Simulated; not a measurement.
Tc4+, 39 electrons, occupied as [Kr] 4d2 5s1 (not the ground configuration). Method: scalar-relativistic Kohn-Sham, r2SCAN, spin-polarised, spherical densities, finite nucleus; open shells are filled with parallel spins first (spin-orbit coupling, left out, can overturn this in heavy ions); meta-GGA in the generalised Kohn-Sham scheme; Fermi nuclear charge, rms radius 4.4112 fm; computed with a radial shooting solver on a logarithmic mesh with Libxc functionals.

Local quantities along the radius. ELF = 1/(1 + alpha^2) is the electron localisation function; alpha = (tau - tau_W)/tau_unif compares the Pauli kinetic energy density with that of the uniform gas (summed over spins). tau is taken from the large components.

r (bohr)	ELF	alpha
0.001763	1.000	0.02193
0.002333	0.999	0.02269
0.003087	0.999	0.02422
0.004084	0.999	0.02685
0.005404	0.999	0.03117
0.00715	0.999	0.03834
0.009461	0.997	0.05071
0.01252	0.995	0.07355
0.01656	0.986	0.1197
0.02191	0.953	0.2229
0.029	0.819	0.4702
0.03836	0.502	0.9968
0.05076	0.309	1.494
0.06716	0.432	1.147
0.08887	0.696	0.6612
0.1176	0.765	0.5540
0.1556	0.536	0.9301
0.2058	0.282	1.597
0.2724	0.534	0.9344
0.3604	0.771	0.5448
0.4768	0.678	0.6891
0.6309	0.233	1.813
0.8347	0.408	1.204
1.104	0.776	0.5373
1.461	0.599	0.8180
1.934	0.284	1.587
2.558	0.415	1.187
3.385	0.616	0.7889
4.479	0.474	1.054
5.926	0.064	3.821

On this mesh the ELF has minima near r = 0.051, 0.21, 0.73, 1.9 bohr, which separate the shells, and maxima near 0.12 (0.77), 0.36 (0.77), 1.1 (0.78), 3.4 (0.62).

Cost: the run behind this needed 0.18 s of wall time on one thread (processor not recorded).
